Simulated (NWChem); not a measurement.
System: Ga2H4Cl2; SMILES of its parts [Cl][GaH2].[Cl][GaH2]

Excerpt of the output:

```
             Northwest Computational Chemistry Package (NWChem) 7.3.0
             --------------------------------------------------------

                             Geometry "geometry" -> ""
                             -------------------------

 Output coordinates in angstroms (scale by  1.889725989 to convert to a.u.)

  No.       Tag          Charge          X              Y              Z
 ---- ---------------- ---------- -------------- -------------- --------------
    1 Ga                  31.0000     0.00000000    -1.69244600     0.00000000
    2 Ga                  31.0000     0.00000000     1.69244600     0.00000000
    3 Cl                  17.0000     1.69715000     0.00000000     0.00000000
    4 H                    1.0000     0.00000000    -2.30100600     1.44189400
    5 H                    1.0000     0.00000000    -2.30100600    -1.44189400
    6 Cl                  17.0000    -1.69715000     0.00000000     0.00000000
    7 H                    1.0000     0.00000000     2.30100600     1.44189400
    8 H                    1.0000     0.00000000     2.30100600    -1.44189400

 Effective nuclear repulsion energy (a.u.)     741.3547318616

                              NWChem Property Module
                              ----------------------

  itol2e modified to match energy
  convergence criterion.

                                 NWChem DFT Module
                                 -----------------

 Summary of "ao basis" -> "ao basis" (spherical)
 ------------------------------------------------------------------------------
       Tag                 Description            Shells   Functions and Types
 ---------------- ------------------------------  ------  ---------------------
 Ga                         cc-pvtz                 15       43   6s5p3d1f
 Cl                         cc-pvtz                 12       34   5s4p2d1f
 H                          cc-pvtz                  6       14   3s2p1d

  itol2e modified to match energy
  convergence criterion.

            General Information
            -------------------
          SCF calculation type: DFT
          Wavefunction type:  closed shell.
          No. of atoms     :     8
          No. of electrons :   100
           Alpha electrons :    50
            Beta electrons :    50
          Charge           :     0
          Spin multiplicity:     1
          Use of symmetry is: off; symmetry adaption is: off
          Maximum number of iterations: 150
          AO basis - number of functions:   210
                     number of shells:    78
          Convergence on energy requested:  1.00D-07
          Convergence on density requested:  1.00D-05
          Convergence on gradient requested:  5.00D-04

              XC Information
              --------------
                         B3LYP Method XC Potential
                     Hartree-Fock (Exact) Exchange  0.200
                        Slater Exchange Functional  0.800 local
                    Becke 1988 Exchange Functional  0.720 non-local
              Lee-Yang-Parr Correlation Functional  0.810
                  VWN I RPA Correlation Functional  0.190 local

             Grid Information
             ----------------
          Grid used for XC integration:  fine
          Radial quadrature: Mura-Knowles
          Angular quadrature: Lebedev.
          Tag              B.-S. Rad. Rad. Pts. Rad. Cut. Ang. Pts.
          ---              ---------- --------- --------- ---------
          Ga                  1.30      140          13.0       974
          Cl                  1.00      123          10.0       770
          H                   0.35       60          13.0       590
          Grid pruning is: on
          Number of quadrature shells:   766
          Spatial weights used:  Erf1

      Superposition of Atomic Density Guess
      -------------------------------------

 Sum of atomic energies:       -4767.49839878

      Non-variational initial energy
      ------------------------------

[...]

          -----------------------
          Electric field gradient
          -----------------------

 1 a.u. = 0.324123 10**(16) esu/cm**3  ( or statvolts/cm**2 ) = 0.97174 10**(22) v/m**2

 ------------------------------------------------------------
   Atom      X         Y         Z
 ------------------------------------------------------------
    1 Ga   0.00000  -3.19826   0.00000
 ------------------------------------------------------------

 Electric field gradient in molecular frame (a.u.)
         XX             YY             ZZ             XY             XZ             YZ
 ------------------------------------------------------------------------------------------
       -1.817614      -0.790715       2.608329      -0.000000      -0.000000       0.000000

 Principal components (a.u.) and orientation
 of principal axis w.r.t. absolute frame                      Asymmetry parameter eta
 --------------------------------------------------------------------------------------
        2.608329      -1.817614      -0.790715                       0.393700

       -0.000000       1.000000      -0.000000
        0.000000       0.000000       1.000000
        1.000000       0.000000      -0.000000

 ------------------------------------------------------------
   Atom      X         Y         Z
 ------------------------------------------------------------
    2 Ga   0.00000   3.19826   0.00000
 ------------------------------------------------------------

 Electric field gradient in molecular frame (a.u.)
         XX             YY             ZZ             XY             XZ             YZ
 ------------------------------------------------------------------------------------------
       -1.817614      -0.790715       2.608329       0.000000       0.000000       0.000000

 Principal components (a.u.) and orientation
 of principal axis w.r.t. absolute frame                      Asymmetry parameter eta
 --------------------------------------------------------------------------------------
        2.608329      -1.817614      -0.790715                       0.393700

        0.000000       1.000000       0.000000
        0.000000      -0.000000       1.000000
        1.000000      -0.000000      -0.000000

 ------------------------------------------------------------
   Atom      X         Y         Z
 ------------------------------------------------------------
    3 Cl   3.20715   0.00000   0.00000
 ------------------------------------------------------------

 Electric field gradient in molecular frame (a.u.)
         XX             YY             ZZ             XY             XZ             YZ
 ------------------------------------------------------------------------------------------
       -0.491786      -0.887295       1.379081      -0.000000      -0.000000       0.000000

 Principal components (a.u.) and orientation
 of principal axis w.r.t. absolute frame                      Asymmetry parameter eta
 --------------------------------------------------------------------------------------
        1.379081      -0.887295      -0.491786                       0.286792

       -0.000000       0.000000       1.000000
        0.000000       1.000000      -0.000000
        1.000000      -0.000000       0.000000

 ------------------------------------------------------------
   Atom      X         Y         Z
 ------------------------------------------------------------
    4 H    0.00000  -4.34827   2.72478
 ------------------------------------------------------------

 Electric field gradient in molecular frame (a.u.)
         XX             YY             ZZ             XY             XZ             YZ
 ------------------------------------------------------------------------------------------
        0.052456       0.029912      -0.082368       0.000000      -0.000000       0.057311

 Principal components (a.u.) and orientation
 of principal axis w.r.t. absolute frame                      Asymmetry parameter eta
 --------------------------------------------------------------------------------------
       -0.106454       0.053998       0.052456                       0.014484

        0.000000      -0.000000       1.000000
       -0.387447       0.921892       0.000000
        0.921892       0.387447       0.000000

 ------------------------------------------------------------
   Atom      X         Y         Z
 ------------------------------------------------------------
    5 H    0.00000  -4.34827  -2.72478
 ------------------------------------------------------------

 Electric field gradient in molecular frame (a.u.)
         XX             YY             ZZ             XY             XZ             YZ
 ------------------------------------------------------------------------------------------
        0.052456       0.029912      -0.082368       0.000000       0.000000      -0.057311

 Principal components (a.u.) and orientation
 of principal axis w.r.t. absolute frame                      Asymmetry parameter eta
 --------------------------------------------------------------------------------------
       -0.106454       0.053998       0.052456                       0.014484

       -0.000000       0.000000       1.000000
        0.387447       0.921892      -0.000000
        0.921892      -0.387447       0.000000

 ------------------------------------------------------------
   Atom      X         Y         Z
 ------------------------------------------------------------
    6 Cl  -3.20715   0.00000   0.00000
 ------------------------------------------------------------

 Electric field gradient in molecular frame (a.u.)
         XX             YY             ZZ             XY             XZ             YZ
 ------------------------------------------------------------------------------------------
       -0.491786      -0.887295       1.379081       0.000000      -0.000000      -0.000000

[...]
```

Level: B3LYP/cc-pVTZ. The geometry was optimised at PBE-D3(BJ)/def2-SVP. B3LYP is NWChem's, with the RPA form of VWN correlation. NWChem prints the field gradient with the sign opposite to the second derivative of the potential.

Write an input that gives this output.

One answer among several that fit: the input that was run:
```
start job
memory heap 200 mb stack 900 mb global 1100 mb
geometry units angstroms noautosym nocenter noautoz
  Ga     0.000000    -1.692446     0.000000
  Ga     0.000000     1.692446     0.000000
  Cl     1.697150     0.000000     0.000000
  H      0.000000    -2.301006     1.441894
  H      0.000000    -2.301006    -1.441894
  Cl    -1.697150     0.000000     0.000000
  H      0.000000     2.301006     1.441894
  H      0.000000     2.301006    -1.441894
end
basis spherical
  * library cc-pvtz
end
dft
  xc b3lyp
  iterations 150
  semidirect filesize 400000000
end
property
  efieldgrad
end
task dft property
```
